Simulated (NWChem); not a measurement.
```tsv
	SMILES	formula	geometry optimised at
A	CN[SiH2]Cl	CH6ClNSi	PBE0/def2-SVP
B	S[Te][GeH3]	GeH4TeS	PBE0/def2-SVP
C	CCCC#N	C4H7N	PBE-D3(BJ)/def2-SVP
D	C[S][Be][Cl]	CH3BeClS	PBE0/def2-SVP
```

### Question
Rank by dipole moment, lowest first, as NWChem gives it at PBE/def2-SVP; def2 core potentials past Kr. Flexible species stand in one conformer each, which need not be the lowest.

### Answer
B (1.28 D), D (1.78 D), A (2.25 D), C (3.94 D)
